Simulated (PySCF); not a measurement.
Species: C5H5NO.
Atom-mapped SMILES: `[CH:1]#[C:2]/[CH:3]=[CH:4]\[NH:5][CH:6]=[O:7]` (hydrogens: H8 on C1; H9 on C3; H10 on C4; H11 on N5; H12 on C6)

The same species was optimised twice, with GFN2-xTB and with PBE0-D3(BJ)/def2-SVP (PySCF), and the same property calculations (PySCF, gas phase) were run on both structures.

```json
{"coordinate": "N5–C6 (Å)", "GFN2-xTB": "1.358", "PBE0-D3(BJ)/def2-SVP": "1.372", "change": "+0.014"}
{"coordinate": "C1≡C2 (Å)", "GFN2-xTB": "1.202", "PBE0-D3(BJ)/def2-SVP": "1.216", "change": "+0.014"}
{"coordinate": "C3=C4 (Å)", "GFN2-xTB": "1.338", "PBE0-D3(BJ)/def2-SVP": "1.351", "change": "+0.013"}
{"coordinate": "C2–C3 (Å)", "GFN2-xTB": "1.409", "PBE0-D3(BJ)/def2-SVP": "1.418", "change": "+0.009"}
{"coordinate": "C4–N5 (Å)", "GFN2-xTB": "1.384", "PBE0-D3(BJ)/def2-SVP": "1.376", "change": "-0.008"}
{"coordinate": "C6=O7 (Å)", "GFN2-xTB": "1.203", "PBE0-D3(BJ)/def2-SVP": "1.204", "change": "+0.001"}
{"coordinate": "C1–C2–C3 (°)", "GFN2-xTB": "179.2", "PBE0-D3(BJ)/def2-SVP": "178.3", "change": "-0.9"}
{"coordinate": "C2–C3–C4 (°)", "GFN2-xTB": "123.1", "PBE0-D3(BJ)/def2-SVP": "122.4", "change": "-0.7"}
{"coordinate": "N5–C6–O7 (°)", "GFN2-xTB": "125.3", "PBE0-D3(BJ)/def2-SVP": "124.6", "change": "-0.7"}
{"coordinate": "C3–C4–N5 (°)", "GFN2-xTB": "123.2", "PBE0-D3(BJ)/def2-SVP": "123.7", "change": "+0.5"}
{"coordinate": "C4–N5–C6 (°)", "GFN2-xTB": "123.3", "PBE0-D3(BJ)/def2-SVP": "123.3", "change": "0.0"}
{"coordinate": "C3–C4–N5–C6 (°)", "GFN2-xTB": "180", "PBE0-D3(BJ)/def2-SVP": "-179", "change": "+1"}
{"coordinate": "C4–N5–C6–O7 (°)", "GFN2-xTB": "0", "PBE0-D3(BJ)/def2-SVP": "0", "change": "0"}
```

Rotational constants: A = 9448, B = 1309, C = 1150 MHz (GFN2-xTB) against A = 9253, B = 1301, C = 1141 MHz (PBE0-D3(BJ)/def2-SVP).

On the GFN2-xTB structure: lowest singlet, TDDFT (eV) 4.99 [PBE0/def2-SVPD]; isotropic polarisability (au) 77.4 [PBE0/def2-SVPD]; HOMO (eV) -6.80 [PBE0/def2-SVPD]; LUMO (eV) -1.36 [PBE0/def2-SVPD]; dipole (D) 2.95 [PBE0/def2-SVPD].

What do these properties become on the PBE0-D3(BJ)/def2-SVP structure?

| property | level | on GFN2-xTB | on PBE0-D3(BJ)/def2-SVP | change |
| --- | --- | --- | --- | --- |
| lowest singlet, TDDFT (eV) | PBE0/def2-SVPD | 4.99 | 4.88 | -0.11 |
| isotropic polarisability (au) | PBE0/def2-SVPD | 77.4 | 79.0 | +1.6 |
| HOMO (eV) | PBE0/def2-SVPD | -6.80 | -6.72 | +0.08 |
| LUMO (eV) | PBE0/def2-SVPD | -1.36 | -1.40 | -0.04 |
| dipole (D) | PBE0/def2-SVPD | 2.95 | 2.83 | -0.12 |
| energy, GFN2-xTB geometry as zero (kcal/mol) | PBE0/def2-SVPD | 0.0 | -1.0 | -1.0 |

The heavy atoms differ by 0.014 Å rms after alignment. Among bonds between heavy atoms C1≡C2, C3=C4 and N5–C6 change most and about equally (+0.013 to +0.014 Å). Changes are differences of the printed values. Neither structure is proved a minimum here.

Conformer computed: `[CH:1]#[C:2]/[CH:3]=[CH:4]\[NH:5][CH:6]=[O:7]`: C3–C4–N5–C6 -179°, C4–N5–C6–O7 0°.

Wall time of the runs with 12 atoms in the input: TDDFT PBE0/def2-SVPD (2 runs), 22 to 65 s each; PBE0-D3(BJ)/def2-SVP geometry optimisation, 46 s. They ran on one thread of Intel Xeon Platinum 8488C (where recorded). Each time covers all that its run computed. Some hosts were shared, so the times are rough.
